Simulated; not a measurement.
Reactions of `CO[Si]N`.

Program: an electronic-structure code. Geometries: PBE0-D4/def2-TZVP. ΔE: electronic, gas phase. CCSD(T)/CBS is the MP2 limit (def2-TZVPP, def2-QZVPP) plus CCSD(T) − MP2 in def2-TZVPP, frozen cores. This one scheme is used for every species. Functionals use def2-TZVPP. For Se outer-core shells are correlated without core-valence functions, which leaves a few kJ/mol of doubt a bond. Scalar relativity is left out up to krypton. One conformer a species, not always the lowest.

```json
{"reaction": "`CO[Si]N` + `N[SiH3]` → `CN[SiH3]` + `N[Si]O`", "CCSD(T)/CBS(def2) (kcal/mol)": "-2.1"}
{"reaction": "`CO[Si]N` + `[Cl][Al]([Cl])[SeH]` → `C[Se][Al]([Cl])[Cl]` + `N[Si]O`", "CCSD(T)/CBS(def2) (kcal/mol)": "-9.8"}
{"reaction": "`CO[Si]N` + HCl → `N[Si]Cl` + CH₃OH", "CCSD(T)/CBS(def2) (kcal/mol)": "-0.4"}
{"reaction": "`CO[Si]N` + H₂S → `N[Si]S` + CH₃OH", "CCSD(T)/CBS(def2) (kcal/mol)": "8.0"}
{"reaction": "`CO[Si]N` + `CNC` → `CN(C)[Si]N` + CH₃OH", "CCSD(T)/CBS(def2) (kcal/mol)": "?"}
```

Question: Fill in the missing values. (Estimate.)

Answer: Computed: `CO[Si]N` + `CNC` → `CN(C)[Si]N` + CH₃OH: +9.0 kcal/mol.

Largest T1 diagnostic: 0.014, for `N[Si]S`.

Wall-clock times of runs on species here (2 to 13 atoms): PBE0-D4/def2-TZVPP single point (13 runs), 0.2 to 5.5 s each; PBE0-D4/def2-TZVP vibrational analysis (13 runs), 1.5 s to 3.4 min each. They ran on 2 to 4 threads of various AMD EPYC and Arm Neoverse processors (where recorded). Some hosts were shared with other jobs. The program was a development build.
